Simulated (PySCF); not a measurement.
1,2-dichlorocyclobutene (C₄H₄Cl₂), SMILES C1(CCC=1Cl)Cl.

The structure is a stationary point at B3LYP-D3(BJ)/def2-SVP.

Vertical ionisation energy (IE) and electron affinity (EA) in eV. Rows of orbital energies are one-electron estimates. Where ΔSCF, EOM or ADC give a negative EA the extra electron is unbound and the value depends on the basis.

```csv
level,IE,EA
"−ε(HOMO), −ε(LUMO), PBE0/def2-TZVP (PySCF)",___,___
"−ε(HOMO), −ε(LUMO), PBE/def2-TZVP (PySCF)",5.82,1.09
```

Q: What belongs in the gaps? (The exact figures need the calculation; the answer reports its results.)

A: 
- −ε(HOMO), −ε(LUMO), PBE0/def2-TZVP (PySCF), IE: 6.96
- −ε(HOMO), −ε(LUMO), PBE0/def2-TZVP (PySCF), EA: 0.14
